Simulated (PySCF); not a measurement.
C₅H₁₆BN.
SMILES with atom numbers: `[BH3-:1][N+:2]([CH3:3])([CH3:4])[CH2:5][CH2:6][CH3:7]` (hydrogens: H8, H9, H10 on B1; H11, H12, H13 on C3; H14, H15, H16 on C4; H17, H18 on C5; H19, H20 on C6; H21, H22, H23 on C7)

Torsions of this conformer, `[BH3-:1][N+:2]([CH3:3])([CH3:4])[CH2:5][CH2:6][CH3:7]`: B1–N2–C5–C6 179°, N2–C5–C6–C7 180°.

The closed-shell ground state was solved at several levels (PySCF, density fitting, gas phase, non-relativistic). Geometry: PBE0-D3(BJ)/def2-SVP, one conformer, isolated molecule.

| level | basis functions | total energy (Eh) | HOMO (eV) | LUMO (eV) | gap (eV) | dipole (D) |
| --- | --- | --- | --- | --- | --- | --- |
| B3LYP/def2-SVPD | 268 | -279.5820 | -7.40 | 0.05 | 7.45 | 5.19 |
| PBE0/pcSseg-1 | 199 | -279.3679 | -7.56 | 0.97 | 8.53 | 5.43 |

Problem. Estimate the row for wB97X-D/pcSseg-1, a basis of 199 functions; the other rows only guide the guess.

Solution. Total energy -279.6341 Eh, HOMO -9.49 eV, LUMO 2.76 eV, gap 12.25 eV, dipole 5.51 D.

Problem. Over all these levels, which gives the widest orbital gap and which the narrowest?

Solution. wB97X-D/pcSseg-1 (range-separated hybrid) has the widest, 12.25 eV, and B3LYP/def2-SVPD (global hybrid, 20 % exact exchange) the narrowest, 7.45 eV. Functional and basis both differ between the two, so the spread mixes both effects.

Problem. How far do the dipole and the HOMO energy spread over the levels?

Solution. The dipole runs from 5.19 to 5.51 D (mean 5.38 D) and the HOMO from -9.49 to -7.40 eV.

wB97X-D is run here without its empirical dispersion term; that term would change no orbital, density or response property at a fixed geometry.

Wall times with 23 atoms in the input: PBE0/pcSseg-1 NMR shielding, 35 s; wB97X-D/pcSseg-1 NMR shielding, 40 s; TDDFT B3LYP/def2-SVPD, 1.9 min. They ran on one thread (processor not recorded). Each time covers all that its run computed.
